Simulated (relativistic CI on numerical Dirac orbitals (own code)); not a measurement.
## One change at a time: Rf90+

Base calculation: Dirac-Coulomb-Breit CI, KLI orbitals optimised for each configuration, model QED, unscaled Slater integrals.

CI space (outside the closed core [Ne]): 3s2.3p2, 3s2.3p.3d, 3s.3p3, 3s2.3d2, 3p4, 3s.3p2.3d, 3p2.3d2, 3s.3p.3d2, 3p3.3d, 3s2.3d.4s, 3s2.3d.4p, 3s2.3p.4s, 3s2.3p.4p, 3s.3p.3d.4s, 3p3.4s, 3s2.3p.4d. Levels of other configurations are missing.

Variants: (1) Breit term removed. Shifts of the energy above 3s2.3p2 3P_0, in eV, for the lowest level and the first level of each name with at least 55 % of one term (blank where a level changes its place among those of its configuration and J or its character, or is not in the variant):

| Level | Base | Δ(1) |
| --- | --- | --- |
| 3s2.3p2 3P_0 | 0.00 | 0.00 |
| 3s2.3p2 3P_1 | 1968.30 | +19.87 |
| 3s2.3p2 1D_2 | 1980.88 | +21.48 |
| 3s2.3p.3d 3F°_2 | 2305.92 | +24.70 |
| 3s2.3p2 3P_2 | 3963.75 | +39.46 |
| 3s2.3p2 1S_0 | 3995.28 | +37.55 |
| 3s.3p3 3D°_3 | 4250.48 | +28.16 |
| 3s.3p3 3P°_0 | 4260.67 | +25.99 |
| 3s2.3p.3d 3P°_0 | 4356.19 | +37.15 |
| 3s.3p2.3d 5D_0 | 4547.52 | +24.81 |
| 3s2.3p.3d 3F°_4 | 4686.23 | +51.73 |
| 3s2.3p.3d 3D°_3 | 4732.33 | +50.93 |
| 3s2.3p.3d 1P°_1 | 4750.61 | +48.46 |
| 3s.3p2.3d 3G_5 | 4970.89 | +40.37 |

At this charge energies of transitions that change n are usually good to better than 1 %, and those within a shell (Δn = 0) to a few per cent.

Ionisation energy from the two ground configurations alone: base 15750.7 eV; Breit term removed 15790.6 eV. The NIST ASD value (theoretical) is 15800 eV.

LS names give the leading component of a level, which can be under half, so a name can repeat, a term be missing and a line seem to break the LS rules.

Run times: of two timed runs behind this, the shorter needed 0.57 s of wall time and the longer 1.2 s, on one thread (processor not recorded).
